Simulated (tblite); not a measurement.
C6H12NO (doublet state).
SMILES with atom numbers: `[CH2:1][C@@H:2]([CH3:3])[C:4](=[O:5])[N:6]([CH3:7])[CH3:8]` (hydrogens: H9, H10 on C1; H11 on C2; H12, H13, H14 on C3; H15, H16, H17 on C7; H18, H19, H20 on C8)

A start from a force field or distance geometry was refined with GFN2-xTB geometry optimisation, gas phase in tblite. Values at the start:

```json
{"coordinate": "C1–C2", "start": "1.509 Å"}
{"coordinate": "C1–H9", "start": "1.084 Å"}
{"coordinate": "C2–C3", "start": "1.537 Å"}
{"coordinate": "C2–C4", "start": "1.541 Å"}
{"coordinate": "C2–H11", "start": "1.101 Å"}
{"coordinate": "C3–H12", "start": "1.086 Å"}
{"coordinate": "C4=O5", "start": "1.217 Å"}
{"coordinate": "C4–N6", "start": "1.400 Å"}
{"coordinate": "N6–C7", "start": "1.451 Å"}
{"coordinate": "N6–C8", "start": "1.446 Å"}
{"coordinate": "C7–H15", "start": "1.103 Å"}
{"coordinate": "C7–H16", "start": "1.095 Å"}
{"coordinate": "C8–H18", "start": "1.107 Å"}
{"coordinate": "C1–C2–C3", "start": "108.7°"}
{"coordinate": "C1–C2–C4", "start": "110.7°"}
{"coordinate": "C2–C4–O5", "start": "120.2°"}
{"coordinate": "C2–C4–N6", "start": "117.7°"}
{"coordinate": "C3–C2–C4", "start": "111.4°"}
{"coordinate": "C4–N6–C8", "start": "118.1°"}
{"coordinate": "O5–C4–N6", "start": "122.0°"}
{"coordinate": "C7–N6–C8", "start": "115.9°"}
{"coordinate": "C1–C2–C4–O5", "start": "-99°"}
{"coordinate": "C2–C4–N6–C7", "start": "-2°"}
```

How do these coordinates change at the GFN2-xTB level?

```
 coordinate  GFN2-xTB (Å or °)  change
      C4–N6              1.354  -0.046
      C1–C2              1.467  -0.042
     C8–H18              1.092  -0.015
      C2–C4              1.553  +0.012
      C1–H9              1.074  -0.010
      C2–C3              1.527  -0.010
     C7–H16              1.086  -0.009
     C2–H11              1.093  -0.008
      N6–C7              1.443  -0.008
     C7–H15              1.096  -0.007
      C4=O5              1.214  -0.003
      N6–C8              1.448  +0.002
     C3–H12              1.087  +0.001
   C1–C2–C4              103.9    -6.8
   C1–C2–C3              112.7    +4.0
   C3–C2–C4              108.9    -2.5
   C7–N6–C8              114.9    -1.0
   C2–C4–N6              116.9    -0.8
   C2–C4–O5              120.7    +0.5
   C4–N6–C8              118.5    +0.4
   O5–C4–N6              122.2    +0.2
C2–C4–N6–C7                  7      +9
C1–C2–C4–O5                -93      +6
```

The energy falls by 0.246 eV over 118 L-BFGS steps, the largest force on an atom goes from 2.12 to 0.009 eV/Å, and the atoms move by 0.385 Å rms after alignment. The bond that changes most is C4–N6 (ends: carbon bonded to C, N and O; nitrogen bonded to 3 C), which shortens by 0.046 Å. Bonds longer at the end by more than 0.005 Å: 1 of 19; shorter: 12. Among the dihedrals that turn most is H9–C1–C2–C3, from 83° to 161°. Rotational constants go from 3178, 1493, 1171 to 3239, 1536, 1241 MHz.

On an Arm Neoverse V1 with one thread, shared host with 32 logical CPUs at a one-minute load of 29, this took 0.79 s of wall time.

Its GFN2-xTB frequencies are all real (lowest 43 cm⁻¹). 3 starts were optimised and ended at 0.00, 0.01 and 0.13 kcal/mol (GFN2-xTB); the lowest of these is shown.

One conformer stands for the species.

All values are computed, not measured.
